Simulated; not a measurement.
Reaction (ligand exchange at the Sb–O bond): `N[SiH](F)[O][SbH2]` + `C#CO` → `C#C[O][SbH2]` + `N[SiH](O)F`

Computed with an electronic-structure code on PBE0-D4/def2-TZVP structures; ΔE is electronic, products minus reactants. CCSD(T)/CBS is the MP2 limit (def2-TZVPP, def2-QZVPP) plus CCSD(T) − MP2 in def2-TZVPP, frozen cores. This one scheme is used for every species. DFT in def2-TZVPP. Elements past krypton have def2 core potentials. For Sb outer-core shells are correlated without core-valence functions, which leaves a few kJ/mol of doubt a bond. One conformer a species, not always the lowest.

| level | ΔE (kcal/mol) | difference from CCSD(T)/CBS |
| --- | --- | --- |
| PBE0-D4 | -1.9 | -0.3 |
| ωB97M-V | -1.6 | 0.0 |
| BLYP | -3.6 | -2.0 |
| r2SCAN | -2.5 | -0.9 |
| r2SCAN0 | -2.2 | -0.6 |
| MP2/def2-SVP | -1.1 | 0.5 |
| CCSD/def2-SVP | -0.4 | 1.2 |
| CCSD(T)/def2-TZVPP | -1.7 | -0.1 |
| HF/def2-QZVPP | -2.0 | -0.4 |
| MP2/CBS(def2) | -2.3 | -0.7 |
| CCSD(T)/CBS | -1.6 | 0 |

(1) What do rigid-rotor, harmonic-oscillator terms from PBE0-D4/def2-TZVP frequencies (298.15 K, 1 bar) make of the CCSD(T)/CBS value? (Estimate.)

Largest T1 diagnostic among the species: 0.015.

Results:

(1) The program gave: ΔZPE = 0.0 kcal/mol, ΔH = -1.9 kcal/mol, ΔS = 0 J/(mol·K), ΔG = -1.8 kcal/mol.

At CCSD(T), def2-SVP lies +1.1 kcal/mol from the extrapolated value and def2-TZVPP −0.1 kcal/mol. Leaving LDA and LC-ωPBE aside and taking each functional with its dispersion term where it has one, the values, not all of them listed here, spread over 1.3 kcal/mol, from B2PLYP to BHLYP-D4.

CCSD(T)/CBS has its own doubt, a few kJ/mol and more with outer-core shells, so smaller differences from it don't rank the levels.

Wall times of runs on species here (5 to 10 atoms): LC-wPBE/def2-TZVPP single point (4 runs), 0.55 to 3.2 s each; BHLYP-D4/def2-TZVPP single point (4 runs), 0.55 to 4 s each; B97M-V/def2-TZVPP single point (4 runs), 1.4 to 11 s each; MP2/def2-QZVPP single point (2 runs), 11 to 25 s each; PBE0-D4/def2-TZVP relaxation (4 runs), 3.5 to 73 s each; PBE0-D4/def2-TZVP vibrational analysis (4 runs), 10 s to 3.2 min each. They ran on 2 to 4 threads of various AMD EPYC and Arm Neoverse processors. The hosts were shared with other jobs. The program was a development build.
